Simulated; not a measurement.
All-electron atom: the scandium ion Sc14+ in 1s1 2s2 2p4 (not the ground configuration).

Method: non-relativistic Kohn-Sham, PBE, spin-polarised, spherical densities, point nucleus; open shells are filled with parallel spins first; computed with a radial shooting solver on a logarithmic mesh with Libxc functionals.

Energy parts (hartree):
total: -478.19250
kinetic: 477.95893
electron-nucleus: -1024.92355
Hartree: 89.37325
exchange-correlation: -20.60112

Orbitals (lengths in bohr, moments of r in powers of bohr):
orbital  occ.  eigenvalue (hartree)     <r^2>
1s up       1             -190.0831  0.006972
1s down     0             -185.8106  0.007096
2s up       1             -35.75720    0.1170
2s down     1             -35.08747    0.1196
2p up       3             -33.67824   0.08976
2p down     1             -32.89202   0.09264

The highest occupied level is 2p down at -895.04 eV. The configuration is held as typed, so some empty levels lie below it. The electron density at the nucleus is 3497 e/bohr^3. Virial ratio -V/T = 2.00049. The spin density at the nucleus is 2922 e/bohr^3 (1s 2917, 2s 5), a Fermi contact field of 1.53e+05 T. The density falls to 0.001 e/bohr^3 at r = 1.00 bohr. Summed over all electrons, <r^2> = 0.6055 bohr^2, which gives a Langevin (diamagnetic) susceptibility term of -0.48 x 10^-6 cm^3/mol. Spin moment in Bohr magnetons: 3.

The calculation behind this took 0.04 s on one thread (processor not recorded).
